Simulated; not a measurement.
The numbers below are computed, except where a source is named.
Valence configurations of Ts (all share [Rn]). Level of theory: scalar-relativistic Kohn-Sham, PBE, spin-polarised, spherical densities, point nucleus; open shells are filled with parallel spins first (spin-orbit coupling, left out, can overturn this in heavy ions) (a radial shooting solver on a logarithmic mesh with Libxc functionals). Energies are relative to 5f14 6d10 7s2 7p5; eigenvalues in eV for spin up.

valence                E (eV)  moment (Bohr magnetons)    e(5f)    e(6d)   e(7p)    e(7s)
5f14 6d10 7s2 7p5       0.000                        1  -139.82  -31.103  -6.386  -25.420
5f14 6d10 7s1.5 7p5.5   9.657                        1  -141.02  -32.187  -6.726  -26.236
5f14 6d9.5 7s1.5 7p6   22.713                        1  -143.45  -34.005  -7.070  -27.311
5f14 6d10 7s1 7p6      19.417                        1  -142.21  -33.253  -7.060  -27.034
5f13.5 6d10 7s2 7p5.5  68.345                        1  -146.30  -33.557  -6.739  -26.642
5f13.5 6d10 7s1.5 7p6  78.376                        1  -147.49  -34.623  -7.070  -27.437

A standard periodic table (an extrapolation for this element) lists [Rn] 5f14 6d10 7s2 7p5 as the ground configuration; this level of theory agrees among the configurations tried. The energies are those of spherical high-spin densities, not of single terms.

Cost: 6 timed runs behind this took 0.54 to 0.57 s of wall time each (median 0.56 s), on one thread (processor not recorded).
